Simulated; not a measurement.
W(CH)(NH2)3 (CH₇N₃W) was relaxed with PBE0-D4 (def2-SVP, def2-SVPD) in these states: charge -1 doublet, neutral singlet. The geometries follow in no particular order.

In the def2 sets W takes a core potential; there is no spin–orbit coupling.

A:

```xyz
12

W     0.020   -0.008    0.027
C     1.027   -0.390    1.397
H     1.658   -0.630    2.256
N     1.121   -0.553   -1.501
H     0.800   -0.453   -2.462
H     2.050   -0.959   -1.490
N    -0.254    1.926    0.203
H     0.105    2.546    0.919
H    -0.814    2.456   -0.464
N    -1.578   -1.102    0.330
H    -2.367   -1.098   -0.315
H    -1.767   -1.735    1.099
```

B:

```tsv
atom	x (Å)	y (Å)	z (Å)
W1	0.0168	-0.0246	-0.0471
C2	-0.5190	0.7629	1.4484
H3	-0.8525	1.2534	2.3786
N4	0.3325	-1.8549	0.6217
H5	0.6579	-2.5545	-0.0340
H6	0.2134	-2.2142	1.5594
N7	1.6092	1.0668	-0.4591
H8	1.9891	1.8498	0.0560
H9	2.1425	0.8407	-1.2896
N10	-1.5793	0.2556	-1.1743
H11	-1.5653	-0.1027	-2.1212
H12	-2.4453	0.7217	-0.9387
```

Judge from the bond lengths which geometry belongs to which state (an estimate).

A is the neutral singlet (W1–C2 1.743 Å, W1–N4 1.961 Å, W1–N10 1.961 Å); B is the charge -1 doublet (W1–C2 1.773 Å, W1–N4 1.974 Å, W1–N10 1.974 Å).

The restricted singlet is unstable towards broken spin symmetry in Hartree–Fock (as tested in another run); at PBE0-D4/def2-SVP this wasn't settled. At PBE0-D4/def2-SVPD the highest occupied level of the relaxed charge -1 doublet lies above zero (up to 2.15 eV). By energy differences, losing it releases 0.51 eV (each at its own geometry, to the charge 0 singlet, at PBE0-D4/def2-TZVPD).

Wall-clock times with 12 atoms in the input: PBE0-D4/def2-SVP relaxation, 9.5 s; PBE0-D4/def2-SVPD relaxation, 24 s. They ran on 4 threads of Arm Neoverse V1. Launch command: `dft run in.yaml --threads 4 --pin off --events-out ev --progress --plain --max-ram 4787MiB`. The times give a sense of scale, and aren't a controlled comparison. The hosts were shared, and the program was a development build.
